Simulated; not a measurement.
Fr III, configuration [Hg] 6p5.

Method: non-relativistic Kohn-Sham, OLYP, spin-polarised, spherical densities, point nucleus; open shells are filled with parallel spins first (spin-orbit coupling, left out, can overturn this in heavy ions); relativity is left out, which matters for an element this heavy; computed with a radial shooting solver on a logarithmic mesh with Libxc functionals.

Energy parts (hartree):
total: -22487.2448
kinetic: 22483.1737
electron-nucleus: -53361.1303
Hartree: 8797.1947
exchange-correlation: -406.4829

Orbitals (lengths in bohr, moments of r in powers of bohr; <r^-3> diverges for s and p1/2; r(90%) holds 90 % of the orbital's charge):
| orbital | occ. | eigenvalue (hartree) | r(90%) | <r^4> | <r^-3> | <r^2> |
|---|---|---|---|---|---|---|
| 1s up | 1 | -3285.808 | 0.0309 | 4.110e-07 | - | 0.0004040 |
| 1s down | 1 | -3285.807 | 0.0309 | 4.110e-07 | - | 0.0004040 |
| 2s up | 1 | -562.8480 | 0.112 | 0.00006494 | - | 0.006232 |
| 2s down | 1 | -562.8475 | 0.112 | 0.00006494 | - | 0.006232 |
| 2p up | 3 | -543.4145 | 0.0992 | 0.00004039 | 23610 | 0.004583 |
| 2p down | 3 | -543.4136 | 0.0992 | 0.00004039 | 23610 | 0.004583 |
| 3s up | 1 | -138.7285 | 0.266 | 0.002131 | - | 0.03792 |
| 3s down | 1 | -138.7279 | 0.266 | 0.002131 | - | 0.03792 |
| 3p up | 3 | -129.3457 | 0.258 | 0.001860 | 5273 | 0.03470 |
| 3p down | 3 | -129.3450 | 0.258 | 0.001860 | 5273 | 0.03470 |
| 3d up | 5 | -111.8398 | 0.232 | 0.001204 | 953.2 | 0.02640 |
| 3d down | 5 | -111.8391 | 0.232 | 0.001204 | 953.2 | 0.02640 |
| 4s up | 1 | -33.52876 | 0.561 | 0.04339 | - | 0.1745 |
| 4s down | 1 | -33.52769 | 0.561 | 0.04339 | - | 0.1745 |
| 4p up | 3 | -29.30076 | 0.569 | 0.04536 | 1317 | 0.1765 |
| 4p down | 3 | -29.29959 | 0.569 | 0.04535 | 1317 | 0.1765 |
| 4d up | 5 | -21.45506 | 0.583 | 0.04923 | 215.8 | 0.1785 |
| 4d down | 5 | -21.45381 | 0.583 | 0.04922 | 215.8 | 0.1785 |
| 4f up | 7 | -10.67596 | 0.606 | 0.05784 | 52.83 | 0.1781 |
| 4f down | 7 | -10.67463 | 0.606 | 0.05783 | 52.84 | 0.1781 |
| 5s up | 1 | -7.10384 | 1.18 | 0.8704 | - | 0.7855 |
| 5s down | 1 | -7.10159 | 1.18 | 0.8696 | - | 0.7854 |
| 5p up | 3 | -5.56308 | 1.26 | 1.107 | 283.8 | 0.8762 |
| 5p down | 3 | -5.56085 | 1.26 | 1.104 | 283.8 | 0.8756 |
| 5d up | 5 | -2.94218 | 1.49 | 2.152 | 36.31 | 1.180 |
| 5d down | 5 | -2.93828 | 1.49 | 2.129 | 36.40 | 1.175 |
| 5f up | 0 | -0.36733 | 3.61 | 76.83 | 2.300 | 5.713 |
| 5f down | 0 | -0.34831 | 3.73 | 86.71 | 2.317 | 5.969 |
| 6s up | 1 | -1.37906 | 2.75 | 25.04 | - | 4.180 |
| 6s down | 1 | -1.34935 | 2.75 | 25.26 | - | 4.185 |
| 6p up | 3 | -0.98607 | 3.15 | 43.00 | 41.10 | 5.395 |
| 6p down | 2 | -0.95628 | 3.18 | 44.57 | 40.94 | 5.465 |
| 7s up | 0 | -0.41871 | 6.22 | 663.8 | - | 22.04 |
| 7s down | 0 | -0.41551 | 6.24 | 674.2 | - | 22.23 |

The highest occupied level is 6p down at -26.022 eV. The density falls to 0.001 e/bohr^3 at r = 4.05 bohr. Summed over all electrons, <r^2> = 60.36 bohr^2, which gives a Langevin (diamagnetic) susceptibility term of -47.8 x 10^-6 cm^3/mol. The spin density at the nucleus is -0.4446 e/bohr^3 (1s -0.0907, 2s 0.0118, 3s 0.0153, 4s -0.0135, 5s 0.1379, 6s -0.5053). Spin moment in Bohr magnetons: 1. Virial ratio -V/T = 2.00018. For comparison, the ionisation energy in NIST's Atomic Spectra Database is 34 eV (semi-empirical). In exact Kohn-Sham theory the highest level is minus the ionisation energy, but local and semilocal functionals leave it too shallow, through self-interaction and a potential that decays too fast; potentials with the right tail come closer. The electron density at the nucleus is 4.741e+05 e/bohr^3.

Time and hardware: the run behind this took 0.33 s on one thread (processor not recorded).
